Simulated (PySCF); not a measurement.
Values are calculated unless marked as measured or tabulated.
**SiGe3H9O3**

The system: SiGe3H9O3, a small molecule (built as: Si site whose three back bonds go to OGeH3, OGeH3, OGeH3); neutral, doublet. The structure, one conformer, was relaxed in the gas phase by PBE0-D3(BJ)/def2-SVP. No frequency run checks that it is a minimum.

SMILES: [GeH3][O][Si]([O][GeH3])[O][GeH3]

```xyz
16

Si   -1.107   -0.035    0.652
O    -0.888    1.461   -0.028
Ge    0.305    2.743    0.351
O     0.173   -0.350    1.659
Ge    1.215   -1.799    1.805
O    -1.128   -1.168   -0.559
Ge   -1.208   -0.936   -2.335
H     0.157    3.146    1.827
H     1.718    2.210    0.057
H    -0.055    3.906   -0.584
H     2.053   -1.938    0.522
H     2.106   -1.524    3.024
H     0.328   -3.035    2.026
H    -2.442   -0.087   -2.678
H     0.087   -0.251   -2.804
H    -1.327   -2.354   -2.913
```
Atoms count from 1 in this order.

EPR values by unrestricted B3LYP, IGLO-III on O Si, def2-TZVP-core on Ge, pcH-1 on H (-core: s and p functions uncontracted, three tight s functions added).

Question: Predict g and the largest hyperfine couplings. Where does the spin sit?

Answer: g = 2.0022, 2.0023, 2.0043. The spin sits on Si1 (82 %, bonded to 3 O) by Mulliken populations.
```tsv
atom	isotope	isotropic (MHz)	dipolar, principal values (MHz)
Si1	29Si	-1122.8	-105.9, 52.9, 53.0
O6	17O	-86.1	-22.2, 10.7, 11.5
O2	17O	-86.3	-21.7, 10.4, 11.3
O4	17O	-84.5	-22.6, 10.8, 11.7
H15	1H	5.3	-1.1, -0.7, 1.9
H9	1H	5.2	-1.1, -0.7, 1.9
```

Question: How do the isotropic couplings move with BHandHLYP?

Answer: Si1 -1122.8 to -1153.7 MHz, O6 -86.1 to -85.2 MHz, O2 -86.3 to -85.3 MHz, O4 -84.5 to -83.9 MHz.

Hyperfine couplings lack scalar relativity, which matters from Cu on.

Time and hardware: of two timed runs behind this (inputs of 16 atoms), the shorter took 19 min of wall time and the longer 24 min, on one thread of Intel Xeon Platinum 8259CL. The hosts were shared with other jobs.
